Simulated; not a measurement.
The numbers below are computed, except where a source is named.
Lv, 116 electrons, occupied as [Rn] 5f14 6d10 7s1.75 7p4.25 (fractional occupations, a model configuration). Level of theory: Dirac Kohn-Sham, PBEsol, spin-unpolarised, spherical densities, point nucleus; open shells fill j = l - 1/2 first (a radial shooting solver on a logarithmic mesh with Libxc functionals).

Unscreened Slater integrals over Kohn-Sham orbitals (cm^-1). Large and small components are both included.

F0(7p3/2,7p3/2): 58644
F2(7p3/2,7p3/2): 31190
F0(7p3/2,7p1/2): 67575
G2(7p3/2,7p1/2): 28004
F0(7p3/2,7s1/2): 70568
G1(7p3/2,7s1/2): 26225
F0(7p3/2,6d5/2): 73437
F2(7p3/2,6d5/2): 22486
G1(7p3/2,6d5/2): 8434.7
G3(7p3/2,6d5/2): 6983.9
F0(7p1/2,7p1/2): 84430
F0(7p1/2,7s1/2): 91452
G1(7p1/2,7s1/2): 60785
F0(7p1/2,6d5/2): 99339
G3(7p1/2,6d5/2): 22901
F0(7s1/2,7s1/2): 101010
F0(7s1/2,6d5/2): 113060
G2(7s1/2,6d5/2): 40645
F0(6d5/2,6d5/2): 135820
F2(6d5/2,6d5/2): 72816
F4(6d5/2,6d5/2): 49245

Cost: the calculation behind this took 0.33 s of wall time on one thread (processor not recorded).
